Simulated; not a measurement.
Basis sets compared for [Co(mal)2]2- (C6H4CoO8²⁻). The state is a doublet with charge -2. Geometry r2SCAN-D4/def2-SVP. The program on 2 threads of AMD EPYC 7R13 on a shared host and a share (18 GiB) of an NVIDIA H100 80GB HBM3; times are rough, and most runs start from earlier orbitals.

```xyz
19

Co   -0.0019    0.0030    0.0020
O    -1.8688   -0.3105    0.2749
C    -2.3623   -1.0967    1.1664
O    -3.5673   -1.2741    1.3687
C    -1.3241   -1.8603    2.0146
C    -0.3060   -0.9203    2.6725
O    -0.1580   -0.9154    3.8959
O     0.3627   -0.1773    1.8500
H    -0.7663   -2.5245    1.3265
H    -1.8350   -2.4643    2.7781
O    -0.3670    0.1833   -1.8458
C     0.3044    0.9209   -2.6710
O     0.1546    0.9134   -3.8942
C     1.3271    1.8589   -2.0175
C     2.3620    1.0950   -1.1657
O     3.5677    1.2678   -1.3678
O     1.8653    0.3151   -0.2706
H     0.7724    2.5291   -1.3326
H     1.8405    2.4570   -2.7843
```

Single mean-field runs in def2-TZVP are fitted with def2-universal-jkfit. A multiply charged anion in the gas phase is held together partly by the finite basis. At PBE-D4/def2-SVP, PBE-D4/def2-TZVP, PBE0-D4/def2-SVP, PBE0-D4/def2-TZVP the highest occupied level of the charge -2 doublet lies above zero (up to 3.76 eV). It is a level of β spin, whose loss leaves a triplet; that state wasn't run at this geometry and level. The electron is either unbound and held by the finite basis, or the level is raised by self-interaction error. At PBE0-D4/def2-SVP, PBE0-D4/def2-TZVP the charge -2 doublet is spin-contaminated (final ⟨S²⟩ up to 0.92, 0.75 for a pure state). The order of the spin states hangs on the level: the quartet lies 0.36 eV below the doublet at PBE0-D4/def2-TZVP, but 0.26 eV above it at PBE-D4/def2-TZVP.

```json
{"level": "PBE-D4/def2-SVP", "functions": "247", "energy (Eh)": "-2213.9463", "HOMO (eV)": "3.76", "LUMO (eV)": "4.35", "wall time": "9.5 s"}
{"level": "PBE0-D4/def2-SVP", "functions": "247", "energy (Eh)": "-2213.9249", "HOMO (eV)": "0.92", "LUMO (eV)": "6.37", "wall time": "7 s"}
```

Task: Estimate the rows for PBE-D4/def2-TZVP, PBE0-D4/def2-TZVP (with forces).

Result: 
```
                          level  functions  energy (Eh)  HOMO (eV)  LUMO (eV)  wall time
               PBE-D4/def2-TZVP        503   -2215.1263       3.10       3.67      6.5 s
PBE0-D4/def2-TZVP (with forces)        503   -2215.0888       0.47       5.81       12 s
```
